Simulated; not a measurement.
Reactions of C$_{4}$H$_{7}$F, SMILES `C=CCCF`.

Program: an electronic-structure code. Geometries: PBE0-D4/def2-TZVP. ΔE: electronic, gas phase. CBS: MP2 limit from def2 TZ/QZ plus the TZ coupled-cluster correction, frozen cores. This one scheme is used for every species. Functionals use def2-TZVPP. B3LYP here is the variant with VWN-RPA as its local correlation; programs differ in this. Each species was taken in one conformer, which may not be the lowest.

```
                                               reaction  PBE0-D4 (kJ/mol)  B2PLYP (kJ/mol)  B3LYP-D4 (kJ/mol)
             `C=CCCF` + `BN` → `BNCC=C` + fluoromethane                38               38                 36
                       `C=CCCF` + H₂ → `CCF` + ethylene               -50              -57                -53
                  `C=CCCF` + `O=CO` → `C=COC=O` + `CCF`                42               40                 37
                       `C=CCCF` + HCl → `C=CCCCl` + H–F               -20              -15                -15
`C=CCCF` + diethylamine → `C=CCN(CC)CC` + fluoromethane                34               39                 31
               `C=CCCF` + `C=CCO` → `C=CCOCF` + propene                 6                4                  3
                   `C=CCCF` + `OCF` → `FCOCF` + propene                12                9                  9
          `C=CCCF` + `N[SiH2]S` → `C=CS[SiH2]N` + `CCF`                 0                2                 -1
```

(1) Give the CCSD(T)/CBS values in the same order. (An estimate is asked.)

Largest T1 diagnostic: 0.016, for `O=CO`.

## Answers

(1) Computed: 38, -51, 46, -26, 32, 9, 15, 4 kJ/mol.

Wall times of runs on species here (2 to 23 atoms): PBE0-D4/def2-TZVPP single point (21 runs), 0.05 to 3.6 s each on 2 to 4 threads, plus one NVIDIA H100 GPU for one of the runs; PBE0-D4/def2-TZVP vibrational analysis (18 runs), 0.15 s to 4 min each on 2 to 4 threads. They ran on various AMD EPYC and Arm Neoverse processors (where recorded). Some hosts and some GPUs were shared, so the times are rough. The program was a development build.
